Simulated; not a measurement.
Ds, 110 electrons, occupied as [Rn] 5f14 6d9 7s1 (a chosen configuration; the ground configuration is not known). Method: Dirac Kohn-Sham, PW91, spin-unpolarised, spherical densities, point nucleus; open shells fill j = l - 1/2 first; computed with a radial shooting solver on a logarithmic mesh with Libxc functionals.

X-ray form factor f0, the Fourier transform of the density (f0(0) = 110):

sin(theta)/lambda (1/angstrom),f0 (electrons)
0.05,108.576
0.1,104.823
0.15,99.808
0.2,94.418
0.25,89.136
0.3,84.158
0.4,75.260
0.5,67.678
0.6,61.236
0.8,51.108
1,43.746
1.25,37.097
1.5,32.074
2,24.266

The run behind this needed 0.25 s (wall time) on one thread (processor not recorded).
